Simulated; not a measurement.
Results of a calculation; reference values are marked as such.
Fr25+, 62 electrons, occupied as [Kr] 4d10 4f14 5s2.

Code: a radial shooting solver on a logarithmic mesh with Libxc functionals. Model: Dirac Kohn-Sham, PBE, spin-unpolarised, spherical densities, finite nucleus; Fermi nuclear charge, rms radius 5.6951 fm.

Energy parts (eV):
part                       energy
total                  -654728.62
kinetic                 780449.15
electron-nucleus      -1630402.68
Hartree                 206339.85
exchange-correlation    -11114.95

Orbitals (lengths in bohr, moments of r in powers of bohr; <r^-3> diverges for s and p1/2):
| orbital | occ. | eigenvalue (eV) | <r^-3> | <r^4> |
|---|---|---|---|---|
| 1s1/2 | 2 | -101768.6 | - | 2.627e-07 |
| 2s1/2 | 2 | -19134.35 | - | 0.00003659 |
| 2p1/2 | 2 | -18455.78 | - | 0.00002122 |
| 2p3/2 | 4 | -15544.68 | 28900 | 0.00003686 |
| 3s1/2 | 2 | -5195.381 | - | 0.001304 |
| 3p1/2 | 2 | -4884.849 | - | 0.001115 |
| 3p3/2 | 4 | -4222.645 | 7016 | 0.001669 |
| 3d3/2 | 4 | -3717.078 | 1242 | 0.001071 |
| 3d5/2 | 6 | -3578.746 | 985.5 | 0.001205 |
| 4s1/2 | 2 | -1722.286 | - | 0.02668 |
| 4p1/2 | 2 | -1583.850 | - | 0.02738 |
| 4p3/2 | 4 | -1413.502 | 1825 | 0.03923 |
| 4d3/2 | 4 | -1188.651 | 301.0 | 0.04155 |
| 4d5/2 | 6 | -1156.434 | 233.5 | 0.04587 |
| 4f5/2 | 6 | -861.9726 | 56.48 | 0.04840 |
| 4f7/2 | 8 | -853.7626 | 53.34 | 0.05060 |
| 5s1/2 | 2 | -782.5596 | - | 0.3724 |

The highest occupied level is 5s1/2 at -782.56 eV. The electron density at the nucleus is 4.088e+06 e/bohr^3. For comparison, the ionisation energy in NIST's Atomic Spectra Database is 810 eV (theoretical). In exact Kohn-Sham theory the highest level is minus the ionisation energy, but local and semilocal functionals leave it too shallow, through self-interaction and a potential that decays too fast; potentials with the right tail come closer. Summed over all electrons, <r^2> = 6.854 bohr^2, which gives a Langevin (diamagnetic) susceptibility term of -5.43 x 10^-6 cm^3/mol.

Timing: the calculation behind this took 0.13 s of wall time on one thread (processor not recorded).
